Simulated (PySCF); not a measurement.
Al (SMILES [Al-]), charge -1, triplet.

The PySCF input:
```python
from pyscf import gto, scf, cc

mol = gto.M(
    atom='''
Al    0.000000    0.000000    0.000000
''',
    basis='cc-pvtz',
    charge=-1,
    spin=2,
    verbose=4,
)

mf = scf.UHF(mol)
mf.kernel()

mycc = cc.CCSD(mf)
mycc.kernel()
print('E(CCSD) = %.10f' % mycc.e_tot)
```

Task: Predict the number of basis functions from CCSD/cc-pVTZ run with PySCF.

Result: 34

Task: What total energy does CCSD/cc-pVTZ give?

Result: -241.994711 Ha

Task: Estimate the coupled-cluster correlation energy (without the perturbative part) that CCSD/cc-pVTZ returns for this input.

Result: -0.1259 Eh

Task: What is the computed MP2 correlation energy (CCSD/cc-pVTZ)?

Result: -0.1097 Eh

Task: What SCF-reference HOMO energy does CCSD/cc-pVTZ give?

Result: -0.14 eV

Task: Estimate the SCF-reference <S^2> that CCSD/cc-pVTZ returns for this input.

Result: 2.020

These values belong to the state on which the SCF converged, which isn't shown to be the lowest.
